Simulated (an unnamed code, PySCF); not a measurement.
Pulling on the B1–H2 bond in BH6N (SMILES B.N) (multiplicity 1 held, fragments rigid). Energies count from the point at 1.208 Å.
Geometry at that point (charge 0, multiplicity 1):
```xyz
8

B      0.24111     0.71647     0.54143
H      1.06053     0.26654     1.30683
H      0.69017     1.54277    -0.21704
H     -0.78509     1.06009     1.07862
N     -0.18886    -0.56121    -0.42411
H     -0.58239    -1.31761     0.12826
H      0.61665    -0.92531    -0.92480
H     -0.88340    -0.28034    -1.11029
```

U- levels take the lowest unrestricted solution at each point, which mixes spins at long bonds. Curves can end on different states.

Rows in 6-31G* carry no dispersion term and start afresh at each structure (6-31G* with six Cartesian d functions).

Run with the unnamed code (Gaussian orbitals); PySCF for 6-31G* rows. Values without a source in brackets are computed.

**Question.** One of these levels gives 109.31 kcal/mol for the energy at R = 3.866 Å. Which?
(A) U-HF/cc-pVTZ
(B) U-wB97X-V/cc-pVTZ
(C) R-BP86/6-31G*

**Answer.** B, U-wB97X-V/cc-pVTZ. The others give 85.88 (U-HF/cc-pVTZ), 120.88 (R-BP86/6-31G*)

Doubts at one or more of the structures used: a spin-contaminated determinant (U-HF/cc-pVTZ, U-wB97X-V/cc-pVTZ); a restricted determinant that unrestricted orbitals would lower (R-BP86/6-31G*).

The unnamed code is an electronic-structure program.
